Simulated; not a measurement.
Results of a calculation; reference values are marked as such.
Problem. Ionisation ladder of dubnium, from Db to Db13+. Each ion is in the ground configuration listed by NIST, and IE = E(next ion) - E(this ion). Code: a radial shooting solver on a logarithmic mesh with Libxc functionals. Model: Dirac Kohn-Sham, exchange-only PBE, spin-unpolarised, spherical densities, finite nucleus; open shells fill j = l - 1/2 first; Fermi nuclear charge, rms radius 5.96 fm (estimated from 0.836 A^(1/3) + 0.57 fm).

species      configuration  IE, Delta-SCF (eV)  <r> HOMO (bohr)
Db       [Rn] 5f14 6d3 7s2               6.184             2.53
Db+      [Rn] 5f14 6d2 7s2                   ?             2.25
Db2+     [Rn] 5f14 6d2 7s1              23.642             2.14
Db3+         [Rn] 5f14 6d2              32.450             2.05
Db4+         [Rn] 5f14 6d1              43.830             1.94
Db5+             [Rn] 5f14                   ?            0.903
Db6+             [Rn] 5f13              103.98            0.880
Db7+             [Rn] 5f12              125.81            0.861
Db8+             [Rn] 5f11              148.55             1.33
Db9+             [Rn] 5f10              172.15             1.30
Db10+             [Rn] 5f9                   ?             1.27
Db11+             [Rn] 5f8              221.72             1.24
Db12+             [Rn] 5f7                   ?             1.22
Db13+             [Rn] 5f6              278.91             1.20

Estimate the withheld Delta-SCF values.

Solution. Db+: 15.995 eV (NIST 14); Db5+: 83.148 eV (NIST 86); Db10+: 196.56 eV (NIST 196); Db12+: 247.62 eV (NIST 254).

Beside tabulated values, note that spin-unpolarised runs miss the spin-polarisation part of the exchange energy of open shells.

Timing: 15 timed runs behind this took 0.19 to 3.9 s of wall time each (median 0.21 s), on one thread (processor not recorded).
